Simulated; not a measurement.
Consider the substitution at a C–N bond: `CC(C)N(C)[SiH2]Cl` + `BN` → `BNC(C)C` + `CN[SiH2]Cl`.

Computed with an electronic-structure code on PBE0-D4/def2-TZVP structures; ΔE is electronic, products minus reactants. CCSD(T)/CBS adds triple-zeta CCSD(T) − MP2 to the extrapolated MP2 energy (def2 sets, frozen cores). This one scheme is used for every species. DFT in def2-TZVPP. One conformer a species, not always the lowest.

`CC(C)N(C)[SiH2]Cl`:

```xyz
19

C    -0.765    0.661    1.714
C    -0.758    0.137    0.285
C    -1.223   -1.313    0.220
N     0.539    0.344   -0.360
C     1.670   -0.377    0.186
Si    0.613    0.997   -1.925
Cl    0.241   -0.363   -3.454
H    -0.428    1.699    1.747
H    -1.774    0.611    2.129
H    -0.117    0.067    2.364
H    -1.474    0.739   -0.286
H    -0.581   -1.965    0.817
H    -2.238   -1.403    0.615
H    -1.221   -1.678   -0.809
H     1.568   -1.465    0.093
H     1.821   -0.137    1.242
H     2.580   -0.087   -0.345
H    -0.435    2.032   -2.062
H     1.983    1.499   -2.170
```

`BN`:

Cartesian coordinates in Å:
```
B -0.153 0.662 0.072
N 0.157 -0.680 -0.074
H 0.595 1.482 -0.376
H -1.160 0.966 0.644
H -0.425 -1.422 0.277
H 0.985 -1.007 -0.542
```

`BNC(C)C`:

Cartesian coordinates in Å:
```
B 2.153 0.309 0.715
N 1.088 0.061 -0.131
C -0.322 0.023 0.213
C -1.093 1.089 -0.549
C -0.900 -1.363 -0.029
H 1.935 0.524 1.874
H 3.263 0.302 0.266
H 1.264 -0.121 -1.109
H -0.376 0.245 1.283
H -2.148 1.083 -0.269
H -0.685 2.081 -0.347
H -1.034 0.911 -1.628
H -0.356 -2.115 0.543
H -1.954 -1.402 0.258
H -0.835 -1.629 -1.090
```

`CN[SiH2]Cl`:

Z-matrix (Å, degrees):
```
C
N 1 1.450
H 1 1.096 2 113.1
H 1 1.093 2 110.8 3 -122.0
H 1 1.093 2 109.4 3 119.9
Si 2 1.697 1 123.8 3 -88.7
H 2 1.008 1 113.6 3 65.8
Cl 6 2.075 2 114.8 1 68.9
H 6 1.479 2 108.8 1 -48.4
H 6 1.479 2 108.1 1 -172.4
```

(1) Is it downhill or uphill in electronic energy at CCSD(T)/CBS, and by how much? (Estimate.)

(2) What do these levels give: LDA (SPW92), revPBE, r2SCAN, HF/def2-TZVPP, MP2/def2-TZVPP, CCSD(T)/def2-TZVPP? (An estimate is asked.)

Largest T1 diagnostic among the species: 0.012.

Results:

(1) The calculation gave: Nearly level: ΔE = -1.2 kJ/mol.

(2) The calculation gave: LDA (SPW92) 0.4, revPBE -15.0, r2SCAN -5.3, HF/def2-TZVPP -16.0, MP2/def2-TZVPP 2.8, CCSD(T)/def2-TZVPP 0.2 kJ/mol.

From BLYP to BHLYP (50 % exact exchange), in def2-TZVPP and without D4, ΔE moves by +3.9 kJ/mol. The D4 term adds +12.6 kJ/mol with B3LYP and +7.6 kJ/mol with PBE0; it sums over pairs of atoms, weighted by their polarisabilities, and B3LYP, whose exchange is more repulsive, gets the larger term. Leaving LDA and LC-ωPBE aside and taking each functional with its dispersion term where it has one, the values, not all of them listed here, spread over 9.0 kJ/mol, from B2PLYP to revPBE-D4. LDA lies +10.0 kJ/mol from PBE without D4.

B3LYP here is the variant with VWN-RPA as its local correlation; programs differ in this.

Wall times of runs on species here (6 to 19 atoms): LC-wPBE/def2-TZVPP single point (2 runs), 1.9 to 2.5 s each on 3 to 4 threads, plus one NVIDIA H100 GPU for one of the runs; revPBE-D4/def2-TZVPP single point (4 runs), 0.55 to 2.4 s each on 2 to 4 threads, plus one NVIDIA H100 GPU for one of the runs; PBE-D4/def2-TZVPP single point (4 runs), 0.7 to 3 s each on 2 to 4 threads, plus one NVIDIA H100 GPU for one of the runs; PBE0-D4/def2-TZVP relaxation (4 runs), 3.3 to 29 s each on 2 to 4 threads, plus one NVIDIA H100 GPU for one of the runs; CCSD(T)/def2-TZVPP single point (4 runs), 2.1 s to 11 min each on 2 to 4 threads, plus one NVIDIA H100 GPU for one of the runs; PBE0-D4/def2-TZVP vibrational analysis (3 runs), 9 s to 2.9 min each on 2 to 4 threads. The processor was Arm Neoverse V2 (where recorded). Some hosts and some GPUs were shared, and the program was a development build.
